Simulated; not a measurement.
An input meant for CH₂GaNO⁻, that is GaH2(NCO) with one electron more (charge -1, doublet).

```yaml
crystal:
  periodic: [false, false, false]
  atoms:
    - {symbol: Ga, position_ang: [0.644756, 1.120230, 0.001982]}
    - {symbol: H, position_ang: [2.197297, 0.985745, 0.046731]}
    - {symbol: H, position_ang: [-0.238871, 2.403935, -0.035129]}
    - {symbol: N, position_ang: [-0.279021, -0.466403, -0.017383]}
    - {symbol: C, position_ang: [-0.871564, -1.511308, -0.004021]}
    - {symbol: O, position_ang: [-1.452596, -2.532209, 0.007810]}
basis:
  gaussian: {orbitals: 6-31G}
total_charge: -1
magnetization: {spin_polarized: true, initial_magnetization: 1}
hamiltonian: {xc: {name: HF}}
correlation: {active_space: {window: {electrons: 40, orbitals: 30}}}
accuracy: high
scf: {omitted_lower_state_checks: [starts]}
```

```sh
$ dft run in.yaml --threads 4 --pin off --events-out ev --progress --plain --max-ram 3916MiB
```

Shortened log:

```
Error: invalid value for `correlation.active_space`: it starts from restricted Hartree–Fock orbitals; set hamiltonian.xc: hf without magnetization.spin_polarized
```

The 6-31G sets use Cartesian d functions. The highest occupied level of an anion often lies above zero with these methods, and sets without diffuse functions describe the outer electron poorly.

Cost: the run behind this (6 atoms in its input) lasted 0.05 s of wall time on 4 threads of AMD EPYC 7B13. The host was shared with other jobs. The program was a development build.
